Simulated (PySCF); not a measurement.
Work out the structure from these simulated measurements.

Formula: CH10N2OSi2.

- Rotational structure: rotational constants A, B, C: 3.408, 1.670, 1.207 GHz [GFN2-xTB]
- 1H NMR: chemical shifts (computed TMS as zero) by class: 4.87 (1 H), 4.55 (3 H), 2.84 (3 H), 1.36 (1 H), 0.72 (2 H) ppm [GIAO PBE0/pcSseg-1]
- 13C NMR: chemical shifts (computed TMS as zero) by class: 31.6 (1 C) ppm [GIAO PBE0/pcSseg-1]
- Polarisability: 81.8 au [CAM-B3LYP/def2-SVPD]
- UV, first state: lowest singlet excitation: 6.24 eV (199 nm, f = 0.003) [TDDFT CAM-B3LYP/def2-SVPD]
- Dipole: 1.05 D [CAM-B3LYP/def2-SVPD]
- Triplet: lowest triplet excitation (Tamm–Dancoff): 6.02 eV [TDA CAM-B3LYP/def2-SVPD]

The electronic properties come from PySCF, for the isolated species, density fitting. Levels stand in brackets. The structure is a single GFN2-xTB conformer in the gas phase; no vibrational or solvent corrections. NMR classes are plain means over equivalent atoms (diastereotopic ones count apart unless rotation or inversion swaps them), as if these changed places fast.

Question: Give a SMILES that accounts for the data.

Answer: Numbering: `[CH3:1][N:2]([SiH3:3])[Si@@H:4]([NH2:5])[OH:6]`. Its formula, CH10N2OSi2, gives 0 degrees of unsaturation, so no ring and no π bond. The one carbon: N-methyl carbon [C1] (31.6 ppm). Hydrogen classes from least to most shielded: 1 H on an oxygen-bound silicon, Si4 (4.87 ppm), 3 H on an SiH3 silicon, Si3 (4.55 ppm), 3 H on an N-methyl carbon, C1 (2.84 ppm, a mean of values up to 1.0 ppm apart in this geometry), 1 H on a silanol oxygen, O6 (1.36 ppm), 2 H on a silicon-bound nitrogen, N5 (0.72 ppm). The optimised geometry has point group C1 and is an asymmetric top. Structure: `CN([SiH3])[Si@@H](N)O`. Computed isomers that give other values at the same levels: `CO[SiH2][SiH](N)N` (13C chemical shifts (computed TMS as zero) by class: 54.7 (1 C) ppm); `CO[Si@@H](N)[SiH2]N` (13C chemical shifts (computed TMS as zero) by class: 53.8 (1 C) ppm); `N[Si](N)(O)C[SiH3]` (13C chemical shifts (computed TMS as zero) by class: -7.1 (1 C) ppm). The assignments are read from this structure; whether some other isomer fits the data as well wasn't checked. The mirror image fits equally.

Conformer computed: `[CH3:1][N:2]([SiH3:3])[Si@@H:4]([NH2:5])[OH:6]`: C1–N2–Si4–N5 -151°, H–N5–Si4–N2 -48°, H–N5–Si4–N2 179°, H–O6–Si4–N2 -71°.

Wall time of the runs with 16 atoms in the input: PBE0/pcSseg-1 NMR shielding (4 runs), 16 to 49 s each; TDDFT CAM-B3LYP/def2-SVPD, 77 s. They ran on one thread of Arm Neoverse N1 or Arm Neoverse V2. This isn't a like-for-like benchmark. The hosts were shared with other jobs.
